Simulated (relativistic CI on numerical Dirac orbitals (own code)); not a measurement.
**Db LXXIII: q coefficients and field-shift factors**

Computed by Dirac-Coulomb-Breit CI, KLI orbitals optimised for each configuration, derivatives by finite differences, unscaled Slater integrals, QED left out (own radial code, finite nucleus).

Configuration list (outside the closed core [Ar] 3d10): 4s²4p³, 4s²4p²4d, 4s4p⁴, 4s²4p4d², 4s²4p²4f, 4p⁵, 4s4p³4d, 4s²4p4f². Levels of other configurations are missing.

With x = (α/α₀)² − 1 an excitation energy changes as ω = ω₀ + qx; K = 2q/ω₀ is the relative enhancement. Terms are leading LS components, so labels can repeat. The field-shift factor is F = δν/δ⟨r²⟩ for the transition from the lowest level.

Lowest level 4s²4p³ ²P°3/2.

```csv
Level,ω₀ (cm⁻¹),q (cm⁻¹),K,F (GHz/fm²)
4s²4p²4d ²D3/2,2209592,179800,0.163,264
4s²4p²4d ²D5/2,3311629,1.246e+06,0.752,404
4s²4p³ ⁴S°3/2,5150958,8.331e+06,3.23,-9940
4s²4p³ ²D°5/2,5215512,8.255e+06,3.17,-9860
4s²4p³ ²P°1/2,5312728,8.325e+06,3.13,-9920
4s²4p²4f ²F°5/2,5661498,1.316e+06,0.465,531
4s²4p²4f ²F°7/2,6002792,1.56e+06,0.52,712
4s4p⁴ ⁴P5/2,6754697,8.789e+06,2.6,-54100
4s4p⁴ ²S1/2,6970519,8.784e+06,2.52,-52500
4s4p⁴ ²P3/2,6981771,8.745e+06,2.5,-49500
4s²4p²4d ⁴F5/2,7348033,8.5e+06,2.31,-9710
4s²4p²4d ⁴D1/2,7361811,8.51e+06,2.31,-9790
4s²4p²4d ⁴F3/2,7364530,8.512e+06,2.31,-10500
```

At this charge energies of transitions that change n are usually good to better than 1 %, and those within a shell (Δn = 0) to a few per cent.
